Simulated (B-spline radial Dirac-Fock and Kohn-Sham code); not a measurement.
These are calculated numbers from a radial atomic solver; the model is Dirac-Fock ΔSCF + Breit + QED. Free neutral atoms.

Task: Order these X-ray lines by photon energy, lowest first.
A. Pa Lβ7
B. Cm Lβ3
C. Fr Lβ5
D. Pa Lβ1
E. Lr Lη
F. Mo Kβ3

Result: C (14969.1 eV), A (16417.7 eV), D (16702.7 eV), F (19585.5 eV), B (19685.0 eV), E (21168.1 eV).
